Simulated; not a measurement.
The numbers below are computed, except where a source is named.
Problem. Coulomb parameter of the 5d shell of neutral tungsten in the model configuration [Xe] 4f14 5d2.5 6s2 6p1.5, as a second difference U = [E(n + 0.5) + E(n - 0.5) - 2 E(n)] / (0.5)^2 with all orbitals relaxed. "Bare": the charge of the atom changes with n. "Screened": the 6p shell takes up the change at fixed total charge, which measures U(5d,5d) + U(6p,6p) - 2 U(5d,6p). Code: a radial shooting solver on a logarithmic mesh with Libxc functionals. Model: scalar-relativistic Kohn-Sham, SCAN, spin-unpolarised, spherical densities, finite nucleus; meta-GGA in the generalised Kohn-Sham scheme; Fermi nuclear charge, rms radius 5.3658 fm. Estimate both.

Solution. U(bare) = 8.526 eV, U(screened by 6p) = 2.005 eV, against the Slater integral F0(5d,5d) = 13.153 eV with frozen orbitals. The step up makes a negative ion, whose loosely bound charge lowers the bare value.

Cost: 5 timed runs behind this took 0.19 to 0.24 s of wall time each (median 0.2 s), on one thread (processor not recorded).
